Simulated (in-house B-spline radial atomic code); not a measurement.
# Ionising Lr⁺ with different functionals

Computed with a B-spline radial code for spherical atoms: scalar-relativistic (spin-free X2C) Hamiltonian, Fermi nucleus of rms radius 5.94651 fm, spin-polarised at highest spin, spherical fractional occupations for the functionals, and exact exchange of hybrids averaged over the configuration. The ionisation energy is the difference of two self-consistent energies, [Rn] 5f14 7s2 → [Rn] 5f14 7s1, without Breit or QED terms; ε is the level of the shell that loses the electron (its least bound occupied spin orbital). There is no spin-orbit coupling in this Hamiltonian.

| method | rung | ΔSCF (eV) | -ε(7s) (eV) |
| --- | --- | --- | --- |
| PBE0 | global hybrid | 14.29 | 12.04 |
| B3LYP | global hybrid | 14.61 | 12.04 |
| TPSSh | global hybrid | 14.19 | 11.54 |
| BHandHLYP | global hybrid | 14.27 | 12.65 |
| r2SCAN0 | global hybrid | ? | ? |
| B97-1 | global hybrid | 14.58 | 11.88 |
| HSE06 | range-separated hybrid | 14.32 | 11.74 |
| wB97X | range-separated hybrid | 14.61 | 14.18 |
| CAM-B3LYP | range-separated hybrid | ? | ? |
| LC-wPBE | range-separated hybrid | 14.10 | 14.14 |

Question: What does r2SCAN0 give?

Answer: ΔSCF 14.10 eV, and -ε(7s) = 12.12 eV.

Question: What does CAM-B3LYP give?

Answer: ΔSCF 14.56 eV, and -ε(7s) = 13.24 eV.

Question: Among the functionals, which spreads more, the ΔSCF values or the orbital energies?

Answer: The orbital energies: ΔSCF values span about 0.51 eV and the orbital energies 2.64 eV; here energy differences depend much less on the functional than eigenvalues do.

Question: How do they compare with the NIST value?

Answer: NIST lists 14.54 eV ± 0.04 (tabulated theory, ground level to ground level). Errors run from -0.44 to +0.07 eV; CAM-B3LYP is closest (+0.02 eV), though others lie within the uncertainty of it, and part of that can be cancellation, since the calculations leave out Breit-QED terms.

Timing: 10 timed runs behind this took 1.3 to 13 s of wall time each (median 1.9 s), on one thread (processor not recorded).
